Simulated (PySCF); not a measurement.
**Field gradients at the hydrogen positions**

Compound: C₇H₆P₂.
Geometry (GFN2-xTB, Å), atoms numbered from 1 in this order:
```
atom  x, y, z in Å
C1     3.0054   -2.8670   -0.7145
C2     2.2660   -1.9352   -0.5330
C3     1.3993   -0.8421   -0.3179
P4     2.1860    0.6287    0.2139
C5     0.8523    1.7227    0.3775
C6    -0.4898    1.4976    0.1493
C7    -1.0888    0.3219   -0.2750
C8    -2.5823    0.3199   -0.4557
P9    -0.2887   -1.1879   -0.6293
H10    3.6528   -3.6773   -0.8708
H11    1.1345    2.7167    0.7073
H12   -1.1584    2.3362    0.3206
H13   -2.9316   -0.6542   -0.7946
H14   -2.8800    1.0696   -1.1894
H15   -3.0811    0.5584    0.4841
```

Level: PBE0/pcSseg-1 (PySCF, non-relativistic); Q(2H) = 0.00286 b; rigid geometry, the same for H and D, with no vibrational averaging.

Problem. Rank these positions by the coupling χzz of a deuteron there, largest first.
A. H11 (aromatic hydrogen)
B. H10 (alkyne hydrogen)
C. H13 (methyl hydrogen)

Solution. B (267 kHz), A (214 kHz), C (206 kHz).

Problem. What are Vzz, η and χzz (234.96 MHz × Q × Vzz) at all hydrogens?

Solution. 
| atom | bonded to | bond length (Å) | Vzz (au) | η | χzz (kHz) |
| --- | --- | --- | --- | --- | --- |
| H10 | C1 | 1.049 | 0.3969 | 0.00 | 267 |
| H11 | C5 | 1.085 | 0.3183 | 0.07 | 214 |
| H12 | C6 | 1.086 | 0.3118 | 0.07 | 210 |
| H13 | C8 | 1.089 | 0.3071 | 0.05 | 206 |
| H14 | C8 | 1.090 | 0.3087 | 0.03 | 207 |
| H15 | C8 | 1.090 | 0.3087 | 0.03 | 207 |

Problem. How does χzz go with the bond length over the 6 C–H bonds?

Solution. A straight-line fit has a slope of -14.6 kHz for each 0.01 Å, with a correlation coefficient of -1.00, over lengths from 1.049 to 1.090 Å. The longer bonds have the smaller couplings here.

Isolated species at its GFN2-xTB geometry, gas phase. GFN2-xTB bond lengths can be off by several hundredths of an ångström, more for odd bonds, and the gradients follow them. With a basis this small, the couplings can be 20 % off.

Time and hardware: the PBE0/pcSseg-1 NMR shielding run behind this (15 atoms in its input) took 48 s (wall time) on one thread of Arm Neoverse V1, with a peak memory of 0.86 GiB. The host was shared with other jobs.
